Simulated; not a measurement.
Rf4.5+, configuration [Hg] 5f14 7s(up 0.5, down 0.5) 6p(up 2.5, down 2) (fractional occupations, a model configuration). All-electron calculation, scalar-relativistic Kohn-Sham, BLYP, spin-polarised, spherical densities, finite nucleus; Fermi nuclear charge, rms radius 5.95 fm (estimated from 0.836 A^(1/3) + 0.57 fm). Program: a radial shooting solver on a logarithmic mesh with Libxc functionals.

Radial electron density D(r) = 4 pi r^2 rho(r):

r (bohr)   D(r) (e/bohr)    spin D(r)
0.0004811          18.31  -0.00000719
0.000652           26.54  -0.00000938
0.0008907          38.17   -0.0000107
0.001207           53.29  -0.00000806
0.001649           73.03   0.00000744
0.002235           95.89    0.0000562
0.003029           120.3     0.000189
0.004138           142.7     0.000531
0.005608           155.9      0.00131
0.007601           155.8      0.00299
0.01038            143.8      0.00634
0.01407            135.1       0.0116
0.01923            150.6       0.0177
0.02606            189.5       0.0195
0.03531            212.5       0.0113
0.04824            187.6    -0.000377
0.06538            169.1       0.0106
0.08861            201.9       0.0339
0.1211             191.3      0.00795
0.1641             139.2      0.00363
0.2241             156.6       0.0605
0.3038             126.5      0.00293
0.4117             64.39       0.0834
0.5624             59.71       0.0785
0.7622             45.38     -0.00818
1.041              24.19        0.402
1.411              10.79        0.499
1.913              3.315        0.190
2.613             0.8542       0.0216
3.541             0.1782    -0.000144
4.799            0.01254    -0.000122
6.557          0.0001387  -0.00000222

D(r) has 5 maxima, at r = 0.00648, 0.0350, 0.101, 0.239, 0.553 bohr, and minima at 0.0141, 0.0623, 0.174, 0.475 bohr, inside which lie 1.80, 10.67, 30.31, 63.09 electrons.

The run behind this took 0.38 s on one thread (processor not recorded).
